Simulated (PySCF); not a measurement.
Species: Cl2CoH12N4 (charge +1), start 2, charge 1, multiplicity 1, gas phase. Level: TPSSh-D3(BJ)/def2-TZVP // PBE-D3(BJ)/def2-SVP (PySCF). The multiplicity was assumed; other spin states weren't computed. 1 Ha = 27.2114 eV.

Relaxed geometry of the parent:
```xyz
19

Co     0.2701     0.0037     0.2531
Cl     2.5148     0.0020     0.0854
N     -1.7224     0.0056     0.4026
H     -2.2221     0.8230     0.0203
H     -2.2210    -0.8251     0.0485
H     -1.8444     0.0230     1.4351
N      0.3872     1.9694     0.3351
H      1.3761     2.1915     0.1221
H     -0.2163     2.5809    -0.2360
H      0.2457     2.2075     1.3330
N      0.3879    -1.9588     0.3919
H     -0.2128    -2.5868    -0.1641
H      1.3777    -2.1857     0.1886
H      0.2432    -2.1688     1.3957
Cl     0.2464     0.0359     2.5038
N      0.2916    -0.0253    -1.7445
H     -0.1102    -0.8550    -2.2074
H     -0.1056     0.7932    -2.2306
H      1.3143    -0.0305    -1.9325
```

```
state (all at the geometry of the parent)  total energy (Ha)
-----------------------------------------  -----------------
parent, N electrons                              -2529.59621
N − 1 electrons                                  -2529.12676
N + 1 electrons                                  -2529.77986
```

The lowest singlet excitation (Tamm–Dancoff, same level and geometry) is 2.20 eV; the HOMO lies at -10.57 eV against the vacuum level. Excitations are Tamm–Dancoff values on a coarser integration grid. The basis has no diffuse functions, so Rydberg states are missing or too high.

Problem. Work out the vertical ionisation energy, the vertical electron affinity and the fundamental gap. How much is the lowest singlet exciton bound, and how far is −ε(HOMO) from the ionisation energy?

Solution. IE = E(N − 1) − E(N) = 0.46945 Ha = 12.77 eV. EA = E(N) − E(N + 1) = 0.18365 Ha = 5.00 eV. Both are measured against an electron at rest far away. Fundamental gap IE − EA = 7.77 eV. Exciton binding = fundamental gap − S1 = 7.77 − 2.20 = 5.57 eV for the lone molecule; screening in a film lowers it. IE − (−ε(HOMO)) = 12.77 − 10.57 = 2.20 eV, which is zero for the exact functional.
